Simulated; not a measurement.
Am III, 93 electrons, occupied as [Rn] 5f7. All-electron calculation, Dirac Kohn-Sham, BLYP, spin-unpolarised, spherical densities, point nucleus; open shells are shared between the two j in proportion to 2j + 1. Program: a radial shooting solver on a logarithmic mesh with Libxc functionals.

Unscreened Slater integrals over Kohn-Sham orbitals (cm^-1). Large and small components are both included.

\begin{tabular}{lr}
integral & value \\ \hline
F0(5f7/2,5f7/2) & 148940 \\
F2(5f7/2,5f7/2) & 71971 \\
F4(5f7/2,5f7/2) & 46326 \\
F6(5f7/2,5f7/2) & 33775 \\
F0(5f7/2,5f5/2) & 151450 \\
F2(5f7/2,5f5/2) & 73326 \\
F4(5f7/2,5f5/2) & 47247 \\
G2(5f7/2,5f5/2) & 73232 \\
G4(5f7/2,5f5/2) & 47200 \\
G6(5f7/2,5f5/2) & 34433 \\
F0(5f7/2,6p3/2) & 121590 \\
F2(5f7/2,6p3/2) & 53989 \\
G2(5f7/2,6p3/2) & 37444 \\
G4(5f7/2,6p3/2) & 27127 \\
F0(5f7/2,6p1/2) & 134660 \\
G4(5f7/2,6p1/2) & 35223 \\
F0(5f5/2,5f5/2) & 154080 \\
F2(5f5/2,5f5/2) & 74807 \\
F4(5f5/2,5f5/2) & 48269 \\
F0(5f5/2,6p3/2) & 122850 \\
F2(5f5/2,6p3/2) & 53730 \\
G2(5f5/2,6p3/2) & 36150 \\
G4(5f5/2,6p3/2) & 26365 \\
F0(5f5/2,6p1/2) & 136370 \\
G2(5f5/2,6p1/2) & 48615 \\
F0(6p3/2,6p3/2) & 109270 \\
F2(6p3/2,6p3/2) & 59587 \\
F0(6p3/2,6p1/2) & 116880 \\
G2(6p3/2,6p1/2) & 59441 \\
F0(6p1/2,6p1/2) & 127110 \\
\end{tabular}

The calculation behind this took 0.2 s of wall time on one thread (processor not recorded).
